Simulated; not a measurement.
Reactions of C₃H₉BS (`CCB(C)S`).

Gas-phase electronic energies from the program, PBE0-D4/def2-TZVP geometries. CCSD(T)/CBS adds triple-zeta CCSD(T) − MP2 to the extrapolated MP2 energy (def2 sets, frozen cores). This one scheme is used for every species. Functionals use def2-TZVPP. Open shells (•) are unrestricted, without spin–orbit coupling. For Li outer-core shells are correlated without core-valence functions, which leaves a few kJ/mol of doubt a bond. One conformer a species, not always the lowest.

```csv
reaction,CCSD(T)/CBS(def2) (kJ/mol)
`CCB(C)S` + NH₃ → `CCB(C)N` + H₂S,-35
`CCB(C)S` + BH₃ → `BB(C)CC` + H₂S,104
`CCB(C)S` + H₂ → `CBS` + `CC`,?
`CCB(C)S` + H₂ → `CBCC` + H₂S,77
`CCB(C)S` → `[CH2]B(C)S`• + `[CH3]`•,?
`CCB(C)S` + H₂S → `CB(S)S` + `CC`,-72
`CCB(C)S` + H₂ → `CB(C)S` + CH₄,-75
`CCB(C)S` + HCl → `CCB(S)Cl` + CH₄,?
`CCB(C)S` + `[Li][SH]` → `[Li][S]C` + `CB(C)S`,33
`CCB(C)S` + `C1COC1` → `CC1CCO1` + `CCBS`,26
```

Q: Fill in the missing values. (Estimate.)

A: The calculation gave: `CCB(C)S` + H₂ → `CBS` + `CC`: -20.2 kJ/mol; `CCB(C)S` → `[CH2]B(C)S`• + `[CH3]`•: +369.4 kJ/mol; `CCB(C)S` + HCl → `CCB(S)Cl` + CH₄: -85.0 kJ/mol.

Largest T1 diagnostic: 0.015, for `[CH2]B(C)S`•.

Wall-clock times of runs on species here (2 to 15 atoms): PBE0-D4/def2-TZVPP single point (22 runs), 0.05 to 4.7 s each; PBE0-D4/def2-TZVP vibrational analysis (20 runs), 0.15 s to 4.3 min each. They ran on 2 to 4 threads of various AMD EPYC, Arm Neoverse and Intel Xeon processors (where recorded). Some hosts were shared, so the times are rough. The program was a development build.
